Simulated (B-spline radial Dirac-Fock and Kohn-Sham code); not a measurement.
## Scattering functions of Cm⁷⁷⁺

System: Cm⁷⁷⁺, 1s2 2s2 2p6 3s2 3p6 3d1.

Calculated with a radial finite-basis atomic code, using Dirac-Fock densities. f₀ is the Fourier transform of the spherical electron density, S the Waller-Hartree incoherent function, and s = sin θ/λ.

```
s (Å⁻¹)      f₀       S
      0  19.000   0.000
   0.05  18.996   0.004
    0.1  18.985   0.016
   0.15  18.966   0.037
    0.2  18.940   0.065
   0.25  18.906   0.102
    0.3  18.865   0.146
   0.35  18.816   0.198
    0.4  18.760   0.258
   0.45  18.698   0.325
    0.5  18.628   0.399
    0.6  18.467   0.569
    0.7  18.281   0.765
    0.8  18.069   0.985
    0.9  17.834   1.226
      1  17.577   1.487
    1.1  17.300   1.764
    1.2  17.004   2.056
    1.4  16.366   2.673
    1.6  15.678   3.318
    1.8  14.956   3.975
      2  14.215   4.630
    2.5  12.376   6.197
      3  10.691   7.598
    3.5   9.265   8.811
      4   8.129   9.845
      5   6.605  11.462
      6   5.699  12.651
```

f₀ starts at the number of electrons, 19, and has fallen to half at s ≈ 3.42 Å⁻¹. The sum of ⟨r²⟩ over the electrons is 0.2052 bohr².
